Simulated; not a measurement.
A set of 12 reactions (ligand exchange), with CCSD(T)/CBS values in kJ/mol:

```json
{"reaction": "`O[SiH](O)[SiH2]Cl` + `O[SiH](F)F` → `O[SiH](O)O[SiH](F)F` + `[SiH3]Cl`", "ΔE": "-154.5"}
{"reaction": "`[SiH]N([SiH3])[SiH3]` + HCl → `[SiH]Cl` + `[SiH3]N[SiH3]`", "ΔE": "-11.5"}
{"reaction": "`CO[SiH2]S[SiH](F)F` + `[SiH3]S` → `CO[SiH2]S[SiH3]` + `F[SiH](F)S`", "ΔE": "-3.2"}
{"reaction": "`[F][Cd][O][SiH3]` + `OB(F)F` → `FB(F)O[SiH3]` + `[OH][Cd][F]`", "ΔE": "16.8"}
{"reaction": "`C[SiH2][CH2][AlH2]` + H₂Te → `C[SiH2][TeH]` + `[CH3][AlH2]`", "ΔE": "-53.3"}
{"reaction": "`N=C([SiH3])S[SiH3]` + `O[Si](O)(F)O[SiH3]` → `O[Si](F)(O[SiH3])O[SiH3]` + `N=C([SiH3])S`", "ΔE": "-54.2"}
{"reaction": "`[NH2][Al]([F])[Cl]` + HCl → `[F][Al]([Cl])[Cl]` + NH₃", "ΔE": "-60.3"}
{"reaction": "`BCN=C` + `CC(O)[SeH]` → `B[Se]C(C)O` + `C=NC`", "ΔE": "-112.6"}
{"reaction": "`C=C[Si](F)(F)[SiH3]` + `O[Si]F` → `F[Si]O[SiH3]` + `C=C[SiH](F)F`", "ΔE": "-108.1"}
{"reaction": "`BB` + `CC(C)N` → `BNC(C)C` + BH₃", "ΔE": "-155.9"}
{"reaction": "`F[SiH](Cl)I` + `BCS` → `BCS[SiH](F)Cl` + HI", "ΔE": "-10.5"}
{"reaction": "`FCB(Cl)O[SiH3]` + H–F → `FB(Cl)O[SiH3]` + `CF`", "ΔE": "-129.5"}
```

Program: an electronic-structure code. Geometries: PBE0-D4/def2-TZVP. ΔE: electronic, gas phase. CBS: MP2 limit from def2 TZ/QZ plus the TZ coupled-cluster correction, frozen cores. Small cases extrapolate CCSD(T) itself. DFT in def2-TZVPP. B3LYP here is the variant with VWN-RPA as its local correlation; programs differ in this. def2 core potentials past Kr. For Cd, I, Se, Te outer-core shells are correlated without core-valence functions, which leaves a few kJ/mol of doubt a bond. Scalar relativity is left out up to krypton. Each species was taken in one conformer, which may not be the lowest. Close contacts that the SMILES don't draw, and that count in the energies: S···B 2.11 Å in `BCS[SiH](F)Cl`.

Q: Give the mean, mean absolute and largest difference (level minus CCSD(T)/CBS, kJ/mol) for: PBE-D4, PBE0-D4, ωB97X-V, PBE, r2SCAN, B3LYP, HF/def2-TZVPP, MP2/def2-TZVPP, SCS-MP2/def2-TZVPP, CCSD(T)/def2-TZVPP, HF/def2-QZVPP, MP2/def2-QZVPP, MP2/CBS(def2), CCSD/CBS(def2). (Best estimate.)

A: Computed: 
```csv
level,mean,mean absolute,largest
PBE-D4,5.1,9.7,29.7
PBE0-D4,3.6,6.1,19.8
ωB97X-V,1.9,3.9,8.7
PBE,4.4,10.0,28.6
r2SCAN,0.1,4.7,10.6
B3LYP,-1.1,6.0,-16.9
HF/def2-TZVPP,-5.1,17.9,46.6
MP2/def2-TZVPP,-2.4,4.6,-10.6
SCS-MP2/def2-TZVPP,-2.6,5.4,-13.4
CCSD(T)/def2-TZVPP,0.0,3.4,6.8
HF/def2-QZVPP,-5.7,18.6,48.0
MP2/def2-QZVPP,-2.6,3.7,-8.9
MP2/CBS(def2),-2.4,3.5,-7.6
CCSD/CBS(def2),-0.2,3.2,9.6
```

The largest T1 diagnostic in the set is 0.017, for `[OH][Cd][F]` (customary mark 0.02).

CCSD(T)/CBS is a level of theory with its own doubt, and the functionals carry their triple-zeta basis error, so these figures describe this set and don't rank the functionals.

Wall-clock times of runs on species here (2 to 15 atoms): PBE-D4/def2-TZVPP single point (47 runs), 0.2 to 5.5 s each on 2 to 4 threads, plus one NVIDIA H100 GPU for 4 of the runs; wB97X-V/def2-TZVPP single point (47 runs), 0.4 to 16 s each on 2 to 4 threads, plus one NVIDIA H100 GPU for 4 of the runs; CCSD(T)/def2-TZVPP single point (47 runs), 0.25 s to 11 min each on 2 to 4 threads, plus one NVIDIA H100 GPU for 8 of the runs; PBE0-D4/def2-TZVP vibrational analysis (38 runs), 1.2 s to 4.2 min each on 2 to 4 threads, plus one NVIDIA H100 GPU for 2 of the runs. They ran on various AMD EPYC, Arm Neoverse and Intel Xeon processors (where recorded). Some hosts and some GPUs were shared with other jobs. The program was a development build.
